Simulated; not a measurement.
`C#C[SiH2][GeH3]` and `C#C[SiH2]C[SiH3]` differ in one atom or group.

PBE0-D4/def2-TZVP geometries, multiplicity 1. Each molecule was computed in one conformer, which needn't be the lowest.

Scalar relativity is left out up to krypton.

| property | `C#C[SiH2][GeH3]` |
| --- | --- |
| HOMO–LUMO gap (ωB97M-V/def2-TZVPP) / eV | 11.45 |
| LUMO energy (B3LYP/def2-TZVPP) / eV | -0.54 |
| HOMO–LUMO gap (PBE0/def2-TZVPP) / eV | 7.50 |
| size of the dipole moment (PBE/def2-TZVPP) / D | 0.39 |
| LUMO energy (ωB97M-V/def2-TZVPP) / eV | 1.56 |
| LUMO energy (PBE/def2-TZVPP) / eV | -1.24 |

Question: Give the same properties after the change, and the shifts. (An estimate is asked.)

Answer: Computed: 
| property | `C#C[SiH2]C[SiH3]` | shift |
| --- | --- | --- |
| HOMO–LUMO gap (ωB97M-V/def2-TZVPP) / eV | 11.96 | 0.51 |
| LUMO energy (B3LYP/def2-TZVPP) / eV | -0.44 | 0.10 |
| HOMO–LUMO gap (PBE0/def2-TZVPP) / eV | 7.93 | 0.43 |
| size of the dipole moment (PBE/def2-TZVPP) / D | 1.13 | 0.74 |
| LUMO energy (ωB97M-V/def2-TZVPP) / eV | 1.56 | 0.00 |
| LUMO energy (PBE/def2-TZVPP) / eV | -1.15 | 0.09 |

With PBE0 the HOMO falls by 0.35 eV and the LUMO rises by 0.09 eV, so the gap widens by about 0.44 eV. PBE moves the HOMO by -0.25 eV and ωB97M-V by -0.51 eV. Dipoles are sizes alone; their direction can turn.

B3LYP here is the variant with VWN-RPA as its local correlation; programs differ in this.

Positive LUMOs are unbound, so they and the gaps depend on the basis.

Wall times of runs on species here (10 to 13 atoms): PBE0-D4/def2-TZVPP single point (2 runs), 3.7 to 4.7 s each; B97M-V/def2-TZVPP single point, 7.5 s; wB97M-V/def2-TZVPP single point (2 runs), 15 to 18 s each; PBE0-D4/def2-TZVP relaxation (2 runs), 21 to 28 s each; PBE0-D4/def2-TZVP vibrational analysis, 2 min. They ran on 4 threads of Arm Neoverse N1 or Arm Neoverse V1 (where recorded). Some hosts were shared with other jobs. The program was a development build.
